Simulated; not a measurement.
All-electron atom: Ac3+ in [Rn] (the NIST ground configuration).

Method: scalar-relativistic Kohn-Sham, PBE, spin-polarised, spherical densities, point nucleus; computed with a radial shooting solver on a logarithmic mesh with Libxc functionals.

Energy parts (hartree):
total: -25702.6064
kinetic: 29866.4137
electron-nucleus: -64689.8567
Hartree: 9565.0462
exchange-correlation: -444.2095

Orbitals (lengths in bohr, moments of r in powers of bohr; r(max) is where P^2 peaks):
\begin{tabular}{lrrrrrr}
orbital & occ. & eigenvalue (hartree) & <1/r> & r(max) & <r^2> & <r> \\ \hline
1s & 2 & -3937.572 & 116.0 & 0.008602 & 0.0002867 & 0.01431 \\
2s & 2 & -727.5593 & 27.31 & 0.05075 & 0.004304 & 0.06016 \\
2p & 6 & -610.7754 & 23.16 & 0.04303 & 0.003791 & 0.05562 \\
3s & 2 & -182.0388 & 10.09 & 0.1434 & 0.02758 & 0.1552 \\
3p & 6 & -149.3501 & 8.908 & 0.1455 & 0.02926 & 0.1588 \\
3d & 10 & -119.6229 & 8.296 & 0.1188 & 0.02431 & 0.1442 \\
4s & 2 & -45.84197 & 4.385 & 0.3202 & 0.1286 & 0.3376 \\
4p & 6 & -35.15571 & 3.884 & 0.3409 & 0.1492 & 0.3625 \\
4d & 10 & -23.93478 & 3.507 & 0.3445 & 0.1639 & 0.3773 \\
4f & 14 & -11.86311 & 3.154 & 0.3020 & 0.1687 & 0.3787 \\
5s & 2 & -10.46478 & 1.944 & 0.6737 & 0.5694 & 0.7138 \\
5p & 6 & -7.24260 & 1.679 & 0.7485 & 0.7262 & 0.8045 \\
5d & 10 & -3.74937 & 1.372 & 0.8565 & 1.048 & 0.9599 \\
6s & 2 & -2.28495 & 0.8241 & 1.460 & 2.810 & 1.588 \\
6p & 6 & -1.51565 & 0.6679 & 1.736 & 4.131 & 1.922 \\
\end{tabular}

The highest occupied level is 6p at -41.243 eV. Summed over all electrons, <r^2> = 52.04 bohr^2, which gives a Langevin (diamagnetic) susceptibility term of -41.2 x 10^-6 cm^3/mol. For comparison, the ionisation energy in NIST's Atomic Spectra Database is 45 eV (semi-empirical). In exact Kohn-Sham theory the highest level is minus the ionisation energy, but local and semilocal functionals leave it too shallow, through self-interaction and a potential that decays too fast; potentials with the right tail come closer.

Beside tabulated values, note that scalar-relativistic runs lack spin-orbit coupling.

Cost: the calculation behind this took 0.73 s (wall time) on one thread (processor not recorded).
